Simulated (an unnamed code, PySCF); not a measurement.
1-fluoro-1-methoxyethene (C3H5FO), SMILES C=C(F)OC.

Coordinates come from a r2SCAN-D4/def2-SVP optimisation. The geometry has at least one imaginary mode, so it is a saddle point at that level. Other conformers were not sampled.

Vertical ionisation energy (IE) and electron affinity (EA) in eV. Rows of orbital energies are one-electron estimates. Where ΔSCF, EOM or ADC give a negative EA the extra electron is unbound and the value depends on the basis.

| level | IE | EA |
|---|---|---|
| −ε(HOMO), −ε(LUMO), ωB97X/def2-TZVP (PySCF) | 8.93 | -3.21 |
| −ε(HOMO), −ε(LUMO), PBE/def2-TZVP (PySCF) | 5.33 | 0.03 |
| ΔSCF, CAM-B3LYP/def2-SVPD (unnamed code), final states of multiplicity 2 and 2 | 9.03 | -1.81 |
| ΔSCF, PBE/def2-SVPD (unnamed code), final states of multiplicity 2 and 2 | … | … |

Task: Some entries are withheld; supply them. (The exact figures need the calculation; the answer reports its results.)

Result: 
- ΔSCF, PBE/def2-SVPD (unnamed code), final states of multiplicity 2 and 2, IE: 8.78
- ΔSCF, PBE/def2-SVPD (unnamed code), final states of multiplicity 2 and 2, EA: -1.56

Task: What vertical singlet–triplet gap does ΔSCF give with CAM-B3LYP/def2-SVPD (unnamed code) and with PBE/def2-SVPD (unnamed code)? (The exact figures need the calculation; the answer reports its results.)

Result: 4.34 and 4.42 eV (triplet above singlet where positive).
